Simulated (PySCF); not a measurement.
Isomers of C7H8O2, one GFN2-xTB conformer each. Single-point energies are computed at PBE0/pcSseg-1 (PySCF, gas phase, no added dispersion term), electronic only.

Task: Rank them by PBE0/pcSseg-1 energy, lowest first (kcal/mol).
A. `[O:1]=[C:2]([OH:3])[C@@:4]12[CH2:5][CH:6]=[CH:7][C@@H:8]1[CH2:9]2` with O1–C2–O3–H 0°, O1–C2–C4–C5 0°
B. `[OH:1][CH2:2][c:3]1[cH:4][cH:5][c:6]([OH:7])[cH:8][cH:9]1` with H–O1–C2–C3 178°, O1–C2–C3–C4 27°, C5–C6–O7–H 0°
C. `[CH3:1][O:2][C@@H:3]1[CH2:4][C@@H:5]1[C:6]#[C:7][CH:8]=[O:9]` with C1–O2–C3–C4 154°
D. `[CH:1]#[C:2]/[CH:3]=[CH:4]/[CH2:5][CH2:6][O:7][CH:8]=[O:9]` with C3–C4–C5–C6 -121°, C4–C5–C6–O7 -65°, C5–C6–O7–C8 -84°, C6–O7–C8–O9 -1°
E. `[CH2:1]=[CH:2][C@H:3]([C:4]#[C:5][CH3:6])[C:7](=[O:8])[OH:9]` with C1–C2–C3–C4 -115°, C2–C3–C7–O8 38°, C3–C7–O9–H -177°

Result: B (0.0), A (4.1), E (40.6), D (51.1), C (76.6).

As drawn, the lowest has an aromatic ring and an O–H bond, which the highest lacks; the highest has a three-membered ring, a C=O bond and a C≡C bond, which the lowest lacks. GFN2-xTB itself gives, in the same order: 0.0, 1.2, 39.8, 49.0, 61.9. Both levels put the same isomer lowest; measured from each level's own lowest isomer, the values differ by up to 14.7 kcal/mol (CO[C@@H]1C[C@@H]1C#CC=O: 61.9 against 76.6).

Task: Which frontier levels, dipoles and rotational constants go with these structures?

Result: 
```
                    SMILES  HOMO (eV, PBE0/pcSseg-1)  LUMO (eV)  dipole (D)       A, B, C (MHz)
             OCc1ccc(O)cc1                     -6.30      -0.14        1.42  4766, 963.1, 812.3
O=C(O)[C@@]12CC=C[C@@H]1C2                     -6.99       0.00        1.87    3282, 1432, 1152
      C=C[C@H](C#CC)C(=O)O                     -7.43      -0.02        1.68   1813, 1154, 822.6
            C#C/C=C/CCOC=O                     -7.04      -0.89        1.31  5340, 589.3, 568.3
   CO[C@@H]1C[C@@H]1C#CC=O                     -7.37      -1.66        4.42  2998, 834.3, 701.6
```

Task: As an exercise, what shares would exp(−E/RT) give at 500 K from these electronic energies alone (no entropy, no degeneracies)?

Result: RT = 0.994 kcal/mol: OCc1ccc(O)cc1 98.4 %, O=C(O)[C@@]12CC=C[C@@H]1C2 1.6 %, C=C[C@H](C#CC)C(=O)O under 0.1 %, C#C/C=C/CCOC=O under 0.1 %, CO[C@@H]1C[C@@H]1C#CC=O under 0.1 %.

Cost: 5 timed runs behind this (PBE0/pcSseg-1 NMR shielding; inputs of 17 atoms) took 28 to 78 s of wall time each (median 37 s), on one thread of Arm Neoverse V1 or Arm Neoverse V2 (where recorded). Some hosts were shared with other jobs.
